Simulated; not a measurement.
Rf, configuration [Rn] 5f14 6d1 7s2 7p1 (not the ground configuration). Calculated with a radial shooting solver on a logarithmic mesh with Libxc functionals: Dirac Kohn-Sham, PW91, spin-unpolarised, spherical densities, point nucleus; open shells fill j = l - 1/2 first.

Unscreened Slater integrals over Kohn-Sham orbitals (hartree). Large and small components are both included. Empty in this configuration: 6d5/2.

integral             value
F0(7p1/2,7p1/2)    0.21452
F0(7p1/2,6d3/2)    0.25536
G1(7p1/2,6d3/2)   0.091814
F0(7p1/2,7s1/2)    0.24129
G1(7p1/2,7s1/2)    0.15024
F0(7p1/2,5f7/2)    0.28091
G4(7p1/2,5f7/2)  0.0081350
F0(7p1/2,6d5/2)    0.24971
G3(7p1/2,6d5/2)   0.068331
F0(6d3/2,6d3/2)    0.36508
F2(6d3/2,6d3/2)    0.18454
F0(6d3/2,7s1/2)    0.31204
G2(6d3/2,7s1/2)    0.12207
F0(6d3/2,5f7/2)    0.47170
F2(6d3/2,5f7/2)    0.13289
G3(6d3/2,5f7/2)   0.049782
G5(6d3/2,5f7/2)   0.037700
F0(6d3/2,6d5/2)    0.34741
F2(6d3/2,6d5/2)    0.17390
G2(6d3/2,6d5/2)    0.17315
G4(6d3/2,6d5/2)    0.11209
F0(7s1/2,7s1/2)    0.28382
F0(7s1/2,5f7/2)    0.36299
G3(7s1/2,5f7/2)   0.016672
F0(7s1/2,6d5/2)    0.30172
G2(7s1/2,6d5/2)    0.12917
F0(5f7/2,5f7/2)    0.95017
F2(5f7/2,5f7/2)    0.47195
F4(5f7/2,5f7/2)    0.30915
F6(5f7/2,5f7/2)    0.22750
F0(5f7/2,6d5/2)    0.43493
F2(5f7/2,6d5/2)    0.11182
F4(5f7/2,6d5/2)   0.053763
G1(5f7/2,6d5/2)   0.049668
G3(5f7/2,6d5/2)   0.038574
G5(5f7/2,6d5/2)   0.029395
F0(6d5/2,6d5/2)    0.33200
F2(6d5/2,6d5/2)    0.16610
F4(6d5/2,6d5/2)    0.10719

Time and hardware: the calculation behind this took 0.29 s of wall time on one thread (processor not recorded).
